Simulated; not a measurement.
## Strength of the C–C bond: C2H4FI → CH3 + CHFI

Species: C2H4FI `CC(F)I`, singlet; CH3 `[CH3]`, doublet; CHFI `F[CH]I`, doublet. 

Shapes, held fixed at every level: PBE0-D4/def2-TZVP. Programs: an electronic-structure code. The zero-point and thermal change to 298 K, harmonic and unscaled (PBE0-D4/def2-TZVP), is -23.6 kJ/mol.

| level | kind | ΔH(298 K) (kJ/mol) | less CCSD(T)/def2-TZVPP | core time (sum over the molecules) |
| --- | --- | --- | --- | --- |
| HF/def2-TZVPP | Hartree–Fock | +260.0 | -120.9 | – |
| PBE-D4/def2-TZVPP | GGA | +376.6 | -4.3 | 12 s |
| r2SCAN-D4/def2-TZVPP | meta-GGA | +353.0 | -27.9 | 23 s |
| B3LYP-D4/def2-TZVPP | global hybrid | +364.5 | -16.4 | 19 s |
| BHLYP-D4/def2-TZVPP | global hybrid | +359.7 | -21.2 | 15 s |
| PBE0-D4/def2-TZVPP | global hybrid | +375.6 | -5.3 | 13 s |
| CCSD(T)/def2-TZVPP | coupled cluster or CI | +380.9 | 0.0 | 6.3 min |

The highest level, CCSD(T)/def2-TZVPP, gives ΔH(298 K) = +380.9 kJ/mol; the levels span +260.0 to +380.9. The column of differences is taken from that level and isn't an error. Hartree–Fock misses the correlation of the pair that is broken and comes out low. No measured value is set beside it here. Open shells run unrestricted unless RO is named. For atoms past krypton def2 sets carry core potentials with scalar relativity. Correlated rows may include outer-core shells of I, which these sets cover unevenly. Core time is wall time times threads, on shared x86 and Arm servers, and rough.

Timing: 21 timed runs behind this (inputs of 4 to 8 atoms) took 0.35 s to 3.1 min of wall time each (median 3.1 s), on 2 threads of AMD EPYC 7R13 (where recorded), plus one NVIDIA H100 GPU for one of the runs. Some hosts and some GPUs were shared with other jobs. The program was a development build.
